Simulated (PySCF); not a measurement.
Here is a job for PySCF.
```python
from pyscf import gto, scf, dft

mol = gto.M(
    atom='''
Si    0.209073    0.943492   -0.292162
P     1.472222   -0.816140    0.453145
O    -1.299959    0.392876   -0.668191
C    -2.043694   -0.546048    0.025543
H     0.566912    1.613135   -1.476189
H     0.126836    1.823993    0.908269
H     2.638885   -0.128365    0.614421
H     1.786553   -1.254581   -0.776450
H    -2.644520   -0.055453    0.793923
H    -2.729963   -0.919726   -0.754207
H    -1.498034   -1.334489    0.415180
''',
    basis='sto-3g',
    charge=0,
    spin=0,
    verbose=3,
)

mf = dft.RKS(mol)
mf.xc = 'tpss'
mf.kernel()
g = mf.nuc_grad_method()
grad = g.kernel()
```

**Question.** What number of basis functions does PySCF with TPSS/STO-3G, gradient give?

**Answer.** 35

**Question.** What is the computed nuclear repulsion energy (TPSS/STO-3G, gradient)?

**Answer.** 225.5401 Eh

**Question.** What Mulliken (on the basis functions themselves) charges in atom order does TPSS/STO-3G, gradient give?

**Answer.** Si1 0.59, P2 0.14, O3 -0.36, C4 -0.12, H5 -0.13, H6 -0.14, H7 -0.09, H8 -0.10, H9 0.07, H10 0.07, H11 0.08

**Question.** What HOMO energy does TPSS/STO-3G, gradient give?

**Answer.** -2.22 eV

**Question.** Estimate the total energy that TPSS/STO-3G, gradient returns for this input.

**Answer.** -739.698766 Ha

**Question.** Roughly what does it cost on one core?

**Answer.** around 13 core-seconds (rough).
